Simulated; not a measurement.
Computed with an electronic-structure code on PBE0-D4/def2-TZVP structures; ΔE is electronic, products minus reactants. CCSD(T)/CBS adds triple-zeta CCSD(T) − MP2 to the extrapolated MP2 energy (def2 sets, frozen cores). DFT in def2-TZVPP. B3LYP here is the variant with VWN-RPA as its local correlation; programs differ in this. HSE06 is defined as in plane-wave codes. Each species was taken in one conformer, which may not be the lowest.

Consider the ligand exchange at a P–S bond: `PBSP` + dimethylamine → `CN(C)P` + `PBS`.

`PBSP`:

Z-matrix (Å, degrees):
```
P
B 1 1.895
H 1 1.416 2 97.9
H 1 1.416 2 100.9 3 99.0
S 2 1.776 1 120.1 3 -135.0
H 2 1.193 1 119.3 3 51.5
P 5 2.133 2 101.9 1 -171.6
H 7 1.421 5 95.7 2 -138.2
H 7 1.421 5 96.3 2 129.0
```

`CNC`:

Z-matrix (Å, degrees):
```
C
N 1 1.445
H 1 1.094 2 109.4
H 1 1.092 2 110.0 3 117.9
H 1 1.104 2 114.0 3 -120.2
C 2 1.445 1 112.8 3 65.3
H 2 1.011 1 109.8 3 -171.9
H 6 1.104 2 114.0 1 54.9
H 6 1.094 2 109.4 1 -65.3
H 6 1.092 2 110.0 1 176.8
```

`CN(C)P`:

Z-matrix (Å, degrees):
```
C
N 1 1.447
H 1 1.102 2 113.0
H 1 1.095 2 109.7 3 -120.2
H 1 1.091 2 109.9 3 120.9
C 2 1.443 1 113.5 3 60.6
P 2 1.700 1 115.7 3 -83.3
H 6 1.091 2 110.0 1 170.7
H 6 1.095 2 109.9 1 51.7
H 6 1.102 2 112.6 1 -68.7
H 7 1.421 2 97.8 1 -167.6
H 7 1.438 2 102.7 1 98.5
```

`PBS`:

Cartesian coordinates in Å:
```
P -0.672 -0.374 -1.107
B 0.431 0.663 0.027
S 1.514 0.032 1.281
H -1.144 -1.341 -0.188
H -1.823 0.450 -1.097
H 0.537 1.835 -0.174
H 1.157 -1.265 1.258
```

```tsv
level	ΔE (kcal/mol)	difference from CCSD(T)/CBS
LDA (SPW92)	3.7	-0.7
r2SCAN-D4	5.2	0.8
HSE06-D4	5.6	1.2
ωB97X-V	3.5	-0.9
ωB97M-V	3.7	-0.7
revPBE	7.5	3.1
BLYP	5.9	1.5
PBE0	5.9	1.5
B3LYP	5.2	0.8
HSE06	6.0	1.6
BHLYP	4.1	-0.3
RPA@PBE/def2-TZVPP	2.9	-1.5
CCSD(T)/def2-SVP	2.1	-2.3
CCSD/def2-TZVPP	3.3	-1.1
SCS-MP2/def2-QZVPP	3.8	-0.6
HF/CBS(def2)	3.5	-0.9
CCSD(T)/CBS	4.4	0
```

Largest T1 diagnostic among the species: 0.016.

The D4 term adds −0.8 kcal/mol with B3LYP and −0.4 kcal/mol with PBE0; it sums over pairs of atoms, weighted by their polarisabilities, and B3LYP, whose exchange is more repulsive, gets the larger term. From BLYP to BHLYP (50 % exact exchange), in def2-TZVPP and without D4, ΔE moves by −1.7 kcal/mol. Leaving LDA and LC-ωPBE aside and taking each functional with its dispersion term where it has one, the values, not all of them listed here, spread over 3.0 kcal/mol, from CAM-B3LYP-D4 to PBE-D4. LDA lies −2.8 kcal/mol from PBE without D4.

CCSD(T)/CBS has its own doubt, a few kJ/mol and more with outer-core shells, so smaller differences from it don't rank the levels.

Wall-clock times of runs on species here (7 to 12 atoms): PBE-D4/def2-TZVPP single point (4 runs), 1.8 to 6 s each; CAM-B3LYP-D4/def2-TZVPP single point (4 runs), 2.2 to 6 s each; B3LYP-D4/def2-TZVPP single point (4 runs), 2.3 to 8 s each; B97M-V/def2-TZVPP single point (4 runs), 5.5 to 12 s each; MP2/def2-QZVPP single point (4 runs), 12 to 28 s each; PBE0-D4/def2-TZVP vibrational analysis (4 runs), 67 s to 3.3 min each. They ran on 2 to 4 threads of various Arm Neoverse and Intel Xeon processors (where recorded). Some hosts were shared, and the program was a development build.
